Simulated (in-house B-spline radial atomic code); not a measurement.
Configurations of Rf²⁺, with energies counted from [Rn] 5f14 7s2. Method: Dirac-Hartree-Fock, average of configuration, Fermi nucleus of rms radius 5.95324 fm. Calculated with an all-electron radial atomic-structure program (B-spline basis). Energies include first-order Breit, QED and recoil terms.

Occupations are held fixed; configurations that lie above the ionisation limit could autoionise.

```csv
configuration,E - E(ref) (eV),highest orbital,its <r> (bohr)
[Rn] 5f14 (6f7/2)1 7s1,14.337,6f7/2,5.784
[Rn] 5f14 7s1 (7g7/2)1,19.637,7g7/2,21.06
[Rn] (5f5/2)6 (5f7/2)7 7s2 (7f5/2)1,35.738,7f5/2,9.945
[Rn] (5f5/2)6 (5f7/2)7 7s2 (10p1/2)1,37.087,10p1/2,16.13
[Xe] 4f14 (5d3/2)4 (5d5/2)5 5f14 6s2 6p6 (6g7/2)1 7s2,195.93,6g7/2,14.54
[Xe] 4f14 (5d3/2)4 (5d5/2)5 5f14 6s2 6p6 7s2 (11g9/2)1,198.33,11g9/2,56.88
[Xe] 4f14 (5d3/2)3 (5d5/2)6 5f14 6s2 6p6 7s2 (8g7/2)1,215.91,8g7/2,28.47
```

(1) Order these further configurations by energy, lowest first.
A. [Rn] 5f14 7s1 (8p1/2)1
B. [Xe] 4f14 5d10 5f14 6s2 (6p1/2)1 (6p3/2)4 (6d5/2)1 7s2
C. [Rn] 5f14 (5g7/2)1 7s1
D. [Rn] (5f5/2)5 (5f7/2)8 7s2 (10d5/2)1
E. [Rn] 5f14 7s1 (10g9/2)1

(2) How far above the reference does [Xe] 4f14 (5d3/2)3 (5d5/2)6 5f14 6s2 6p6 7s2 (7g7/2)1 lie?

(3) How far above the reference does [Rn] 5f14 7s1 (11f7/2)1 lie?

Results:

(1) A (13.379 eV), C (17.235 eV), E (20.916 eV), D (40.959 eV), B (51.749 eV).

(2) 215.32 eV; its least bound orbital is 7g7/2 with <r> = 21.01 bohr.

(3) 20.617 eV; its least bound orbital is 11f7/2 with <r> = 38.1 bohr.

Run times: 15 timed runs behind this needed 2.7 to 8.5 s of wall time each (median 3.1 s), on one thread (processor not recorded).
